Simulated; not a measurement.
Correlation energies from several functionals, in hartree. Species: Au+ [Xe] 4f14 5d10; Mn [Ar] 3d5 4s2. All-electron calculation, non-relativistic Kohn-Sham, r2SCAN, spin-polarised, spherical densities, point nucleus; meta-GGA in the generalised Kohn-Sham scheme. Program: a radial shooting solver on a logarithmic mesh with Libxc functionals. Every spin shell is full or empty, so the densities are truly spherical. Functionals are evaluated on that one density, not self-consistently.

functional      Au+       Mn
PW92        -8.1754  -2.0520
VWN5        -8.2090  -2.0620
PZ          -8.1816  -2.0411
PBE         -4.8200  -1.0429
OP (B88)    -4.1857  -1.0363
revTPSS     -4.8572  -1.0689
SCAN        -4.8452  -1.0570
r2SCAN      -4.8577  -1.0645
B95         -5.9672  -1.2334

Cost: of two timed runs behind this, the shorter needed 0.33 s of wall time and the longer 0.43 s, on one thread (processor not recorded).
